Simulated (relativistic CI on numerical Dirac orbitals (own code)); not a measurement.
## Line list: Electric-dipole lines, Fr²¹⁺

Computed by Dirac-Coulomb-Breit CI, orbitals from a KLI potential per configuration, model QED (radiative potential, 1s self-energy scaled to tabulated hydrogen-like ionisation energies), unscaled Slater integrals (own radial code, finite nucleus).

Configuration list (outside the closed core [Kr] 4d10): 4f¹⁴5s²5p⁴, 4f¹⁴5s5p⁵, 4f¹⁴5s²5p³5d, 4f¹⁴5p⁶, 4f¹⁴5s5p⁴5d, 4f¹⁴5s²5p³5f, 4f¹³5s²5p⁵, 4f¹⁴5s5p⁴5f, 4f¹⁴5s²5p³5g, 4f¹⁴5s²5p³6s, 4f¹⁴5p⁵5d, 4f¹⁴5s5p³5d², 4f¹⁴5s5p⁴5g, 4f¹⁴5s²5p²5d5f, 4f¹⁴5s²5p³6p, 4f¹³5s²5p⁴5d, 4f¹⁴5p⁵6s, 4f¹⁴5s5p⁴6s, 4f¹⁴5s²5p³6d, 4f¹⁴5s5p³5d6s, 4f¹⁴5s²5p²5f6s, 4f¹⁴5s²5p²5d², 4f¹⁴5s²5p5d³, 4f¹⁴5s5p²5d³, 4f¹⁴5s²5p5d²5f, 4f¹⁴5s5p²5d²5f, 4f¹⁴5p⁴5d², 4f¹⁴5p³5d³, 4f¹⁴5p³5d²5f, 4f¹³5p⁵5d², 4f¹⁴5s²5p²5d6s, 4f¹⁴5s²5p5d²6s, 4f¹⁴5s5p²5d²6s, 4f¹⁴5s²5p5d5f6s, 4f¹⁴5s5p²5d5f6s, 4f¹⁴5p⁵5f, 4f¹³5p⁶5f, 4f¹⁴5s²5p²6s², 4f¹⁴5s²5p5d6s², 4f¹⁴5s5p²5d6s², 4f¹⁴5s²5p5f6s², 4f¹⁴5s5p²5f6s². Double excitations out of closed p, d and f shells are left out; levels of such configurations are missing from the list, as are those of other unlisted configurations, and high levels can miss mixing partners. These lack a partner that the ground configuration has and come out too high: 4f¹³5s²5p⁴5d, 4f¹⁴5s²5p³5g, 4f¹⁴5s5p⁴5g, 4f¹⁴5s²5p³6p, 4f¹⁴5s²5p³6d.

```csv
λ vac (nm),Lower,Upper,A (s⁻¹),gf,Branching (%)
8.7648,4f¹⁴5s²5p³5d ³F°4 [11],4f¹⁴5s²5p²5d² ³G5 [148],7.65e+11,9.70e+00,99.6
8.8186,4f¹⁴5s²5p³5d ³F°4 [11],4f¹⁴5s²5p²5d² ³D3 [146],8.65e+11,7.06e+00,98.5
8.8271,4f¹⁴5s²5p³5d ³G°5 [27],4f¹⁴5s²5p²5d² ³H6 [374],7.27e+11,1.10e+01,100.0
8.8636,4f¹⁴5s²5p³5d ³F°4 [11],4f¹⁴5s²5p²5d² ³F4 [144],9.66e+11,1.02e+01,97.3
8.9469,4f¹⁴5s²5p⁴ ³P2 [1],4f¹⁴5s²5p³5d ³S°1 [30],9.32e+11,3.36e+00,99.2
8.9583,4f¹⁴5s²5p⁴ ³P2 [1],4f¹⁴5s²5p³5d ³D°3 [29],9.25e+11,7.79e+00,99.8
8.9635,4f¹⁴5s²5p⁴ ³P2 [1],4f¹⁴5s²5p³5d ³P°2 [28],8.94e+11,5.38e+00,99.1
8.9644,4f¹⁴5s²5p³5d ³F°4 [26],4f¹⁴5s²5p²5d² ³G5 [362],8.51e+11,1.13e+01,95.9
8.9956,4f¹⁴5s²5p⁴ ¹S0 [2],4f¹⁴5s²5p³5d ³D°1 [32],7.72e+11,2.81e+00,90.4
9.0661,4f¹⁴5s²5p⁴ ¹D2 [4],4f¹⁴5s²5p³5d ¹F°3 [58],8.10e+11,6.98e+00,100.0
9.3415,4f¹⁴5s²5p³5d ³F°2 [5],4f¹⁴5s²5p²5d² ⁵G3 [104],5.61e+11,5.13e+00,88.3
9.3583,4f¹⁴5s²5p³5d ³F°3 [8],4f¹⁴5s²5p²5d² ⁵G4 [107],4.47e+11,5.28e+00,94.8
10.146,4f¹⁴5s²5p³5d ³G°4 [20],4f¹⁴5s²5p³5f ¹H5 [227],8.67e+11,1.47e+01,89.1
10.346,4f¹⁴5s²5p³5d ³F°2 [5],4f¹⁴5s²5p³5f ³F3 [88],3.86e+11,4.33e+00,70.9
10.499,4f¹⁴5s²5p³5d ³F°3 [8],4f¹⁴5s²5p³5f ³G4 [89],3.69e+11,5.48e+00,78.9
11.233,4f¹⁴5s²5p³5d ³F°4 [11],4f¹⁴5s²5p³5f ³G5 [87],2.81e+11,5.84e+00,99.5
11.339,4f¹⁴5s²5p³5d ³D°3 [12],4f¹⁴5s²5p³5f ³F4 [97],4.97e+11,8.61e+00,95.2
11.474,4f¹⁴5s²5p⁴ ³P1 [3],4f¹⁴5s²5p³5d ¹D°2 [38],3.96e+11,3.91e+00,59.0
11.991,4f¹⁴5s²5p⁴ ¹D2 [4],4f¹⁴5s²5p³5d ¹F°3 [36],3.58e+11,5.41e+00,91.7
12.222,4f¹⁴5s²5p⁴ ³P2 [1],4f¹⁴5s²5p³5d ³D°3 [12],2.63e+11,4.13e+00,100.0
```

Terms are leading LS components. Brackets give the number of a level in order of energy, since labels repeat. The list gives strong lines, with weight on those to low levels, without lines whose two gauges differ by over a factor of 2.5, among the lowest 400 of 9481 levels, so that lines to higher ones, which can be the strongest, are missing. Levels whose partners in the same complex of configurations lie outside the list can be far off, and so can their lines. Rates are taken at the computed energies, electric ones in the length gauge.

At this charge energies of transitions that change n are usually good to better than 1 %, and those within a shell (Δn = 0) to a few per cent.

LS names give the leading component of a level, which can be under half, so a name can repeat, a term be missing and a line seem to break the LS rules.

Run time: the run behind this took 19 s of wall time on one thread of Arm Neoverse V1. The host was shared with other jobs, which can slow a run.
